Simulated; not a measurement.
The einsteinium ion Es39+, 60 electrons, occupied as [Kr] 4d10 4f14.

Calculated with a radial shooting solver on a logarithmic mesh with Libxc functionals: scalar-relativistic Kohn-Sham, PBE, spin-unpolarised, spherical densities, point nucleus.

Energy parts (eV):
total: -899254.52
kinetic: 1102532.66
electron-nucleus: -2232144.79
Hartree: 243610.13
exchange-correlation: -13252.52

Orbitals (lengths in bohr, moments of r in powers of bohr; r(max) is where P^2 peaks; r(90%) holds 90 % of the orbital's charge):
[
 {"orbital": "1s", "occ.": "2", "eigenvalue (eV)": "-140753.1", "r(90%)": "0.0227", "r(max)": "0.007034", "<r>": "0.01216"},
 {"orbital": "2s", "occ.": "2", "eigenvalue (eV)": "-28174.21", "r(90%)": "0.0800", "r(max)": "0.04286", "<r>": "0.05102"},
 {"orbital": "2p", "occ.": "6", "eigenvalue (eV)": "-22956.62", "r(90%)": "0.0798", "r(max)": "0.03755", "<r>": "0.04870"},
 {"orbital": "3s", "occ.": "2", "eigenvalue (eV)": "-8243.928", "r(90%)": "0.194", "r(max)": "0.1219", "<r>": "0.1317"},
 {"orbital": "3p", "occ.": "6", "eigenvalue (eV)": "-6819.320", "r(90%)": "0.206", "r(max)": "0.1267", "<r>": "0.1378"},
 {"orbital": "3d", "occ.": "10", "eigenvalue (eV)": "-5738.444", "r(90%)": "0.194", "r(max)": "0.1039", "<r>": "0.1258"},
 {"orbital": "4s", "occ.": "2", "eigenvalue (eV)": "-3103.965", "r(90%)": "0.400", "r(max)": "0.2692", "<r>": "0.2805"},
 {"orbital": "4p", "occ.": "6", "eigenvalue (eV)": "-2632.918", "r(90%)": "0.437", "r(max)": "0.2909", "<r>": "0.3039"},
 {"orbital": "4d", "occ.": "10", "eigenvalue (eV)": "-2215.955", "r(90%)": "0.456", "r(max)": "0.2919", "<r>": "0.3110"},
 {"orbital": "4f", "occ.": "14", "eigenvalue (eV)": "-1798.319", "r(90%)": "0.449", "r(max)": "0.2474", "<r>": "0.2959"},
 {"orbital": "5s", "occ.": "0", "eigenvalue (eV)": "-1564.333", "r(90%)": "0.730", "r(max)": "0.5235", "<r>": "0.5250"},
 {"orbital": "5p", "occ.": "0", "eigenvalue (eV)": "-1383.032", "r(90%)": "0.794", "r(max)": "0.5709", "<r>": "0.5692"}
]

The highest occupied level is 4f at -1798.3 eV. Summed over all electrons, <r^2> = 3.703 bohr^2, which gives a Langevin (diamagnetic) susceptibility term of -2.93 x 10^-6 cm^3/mol.

Run time: the run behind this took 0.12 s of wall time on one thread (processor not recorded).
